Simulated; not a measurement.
Es0.75+, configuration [Rn] 5f(up 5.5, down 5.5) 7s(up 0.75, down 0.5) (fractional occupations, a model configuration). All-electron calculation, scalar-relativistic Kohn-Sham, BLYP, spin-polarised, spherical densities, finite nucleus; Fermi nuclear charge, rms radius 5.85 fm (estimated from 0.836 A^(1/3) + 0.57 fm). Program: a radial shooting solver on a logarithmic mesh with Libxc functionals.

Unscreened Slater integrals over Kohn-Sham orbitals (hartree). They are taken over the spin-up orbitals.

| integral | value |
|---|---|
| F0(7s,7s) | 0.25029 |
| F0(7s,5f) | 0.31752 |
| G3(7s,5f) | 0.017675 |
| F0(7s,6p) | 0.30807 |
| G1(7s,6p) | 0.031981 |
| F0(5f,5f) | 0.79550 |
| F2(5f,5f) | 0.38723 |
| F4(5f,5f) | 0.25085 |
| F6(5f,5f) | 0.18355 |
| F0(5f,6p) | 0.62449 |
| F2(5f,6p) | 0.26995 |
| G2(5f,6p) | 0.17819 |
| G4(5f,6p) | 0.13009 |
| F0(6p,6p) | 0.55162 |
| F2(6p,6p) | 0.29962 |

Derived for the open shells (J is the average intra-shell exchange parameter used in DFT+U). 5f: F4/F2 = 0.648, F6/F2 = 0.474, J = (286 F2 + 195 F4 + 250 F6)/6435 = 0.03194 hartree.

Cost: the run behind this took 0.56 s of wall time on one thread (processor not recorded).
